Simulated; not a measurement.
`N[CH2][Zn][SiH3]` + `[NH2][Al]([OH])[SH]` → `[NH2][Al]([SH])[O][SiH3]` + `N[CH2][ZnH]`  (cleavage of the Si–Zn bond)

Calculated with an electronic-structure code (gas phase, PBE0-D4/def2-TZVP geometries, no zero-point term in ΔE). CCSD(T)/CBS is the MP2 limit (def2-TZVPP, def2-QZVPP) plus CCSD(T) − MP2 in def2-TZVPP, frozen cores. DFT in def2-TZVPP. Scalar relativity is left out up to krypton. One conformer a species, not always the lowest.

```tsv
species	r2SCAN0-D4 energy (Eh)
`N[CH2][Zn][SiH3]`	-2165.82177
`[NH2][Al]([OH])[SH]`	-773.08942
`[NH2][Al]([SH])[O][SiH3]`	-1063.80599
`N[CH2][ZnH]`	-1875.14057
```

Problem. Work out ΔE.

Solution. ΔE = (-1063.80599) + (-1875.14057) − (-2165.82177) − (-773.08942) = -0.03537 Eh = -92.9 kJ/mol. CCSD(T)/CBS gives -93.4 kJ/mol.

Largest T1 diagnostic among the species: 0.014.

In def2-TZVPP, CCSD(T) changes the Hartree–Fock value by +25.8 kJ/mol (the triples alone add +3.9 kJ/mol) and MP2 by +20.1 kJ/mol. From BLYP to BHLYP (50 % exact exchange), in def2-TZVPP and without D4, ΔE moves by −26.2 kJ/mol. At CCSD(T), def2-SVP lies +4.8 kJ/mol from the extrapolated value and def2-TZVPP −4.7 kJ/mol.

Wall-clock times of runs on species here (8 to 11 atoms): CCSD(T)/def2-SVP single point (2 runs), 1 to 2.1 s each; PBE0-D4/def2-TZVP vibrational analysis (4 runs), 40 s to 1.8 min each. They ran on 2 to 4 threads of AMD EPYC 9R45 or Arm Neoverse V2 (where recorded). Some hosts were shared with other jobs. The program was a development build.
